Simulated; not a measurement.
Ac16+, configuration [Xe] 4f14 5d5. Calculated with a radial shooting solver on a logarithmic mesh with Libxc functionals: scalar-relativistic Kohn-Sham, PBE, spin-polarised, spherical densities, point nucleus; open shells are filled with parallel spins first (spin-orbit coupling, left out, can overturn this in heavy ions).

Radial electron density D(r) = 4 pi r^2 rho(r):

```
   r/bohr * D(r) (the largest magnitude, 173, reaches the edge; | marks zero)
 0.001999 |             *
 0.002645 |                  *
   0.0035 |                        *
  0.00463 |                               *
 0.006127 |                                    *
 0.008106 |                                       *
  0.01073 |                                       *
  0.01419 |                                    *
  0.01878 |                                   *
  0.02504 |                                       *
  0.03314 |                                                *
  0.04384 |                                                      *
  0.05801 |                                                 *
  0.07676 |                                          *
   0.1016 |                                                *
   0.1344 |                                                   *
   0.1778 |                                     *
   0.2352 |                               *
   0.3113 |                                    *
   0.4118 |                          *
   0.5449 |            *
   0.7268 |        *
   0.9616 |    *
    1.272 |*
    1.684 *
    2.228 *
```

D(r) has 4 maxima, at r = 0.00914, 0.0442, 0.124, 0.309 bohr, and minima at 0.0182, 0.0786, 0.221 bohr, inside which lie 1.85, 10.89, 30.13 electrons.

Cost: the run behind this needed 0.31 s (wall time) on one thread (processor not recorded).
